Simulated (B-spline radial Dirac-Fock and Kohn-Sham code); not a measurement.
## Scattering functions of Sn⁴⁶⁺

System: the Sn⁴⁶⁺ ion, 1s2 2s2.

Model: configuration-average Dirac-Fock orbitals. Program: a B-spline atomic structure program. f₀ is the Fourier transform of the spherical electron density, S the Waller-Hartree incoherent function, and s = sin θ/λ. The electron scattering factor follows from the Mott-Bethe formula f_e = 0.023934 Å⁻¹·(Z − f₀)/s².

```
s (Å⁻¹)     f₀      S  f_e (Å)
      0  4.000  0.000        –
   0.09  3.998  0.004  135.928
   0.11  3.997  0.006   90.995
   0.13  3.996  0.009   65.152
   0.16  3.993  0.013   43.013
   0.19  3.991  0.018   30.504
   0.23  3.986  0.027   20.818
   0.29  3.978  0.043   13.097
   0.35  3.969  0.062    8.994
   0.43  3.953  0.093    5.960
   0.52  3.932  0.135    4.078
   0.63  3.900  0.195    2.780
   0.77  3.853  0.285    1.863
   0.95  3.779  0.420    1.226
   1.16  3.679  0.597    0.824
   1.41  3.542  0.824    0.559
   1.72  3.352  1.112    0.377
    2.1  3.104  1.445    0.255
   2.57  2.793  1.792    0.171
   3.13  2.450  2.094    0.116
   3.83  2.095  2.337    0.078
   4.67  1.788  2.524    0.053
    5.7  1.553  2.710    0.036
```

f₀ starts at the number of electrons, 4, and has fallen to half at s ≈ 4.09 Å⁻¹. The sum of ⟨r²⟩ over the electrons is 0.03490 bohr². For an ion f_e diverges as s goes to zero, because of the net charge.

Values without a named source are computed, but for edge energies of neutral atoms, which are taken from tables.
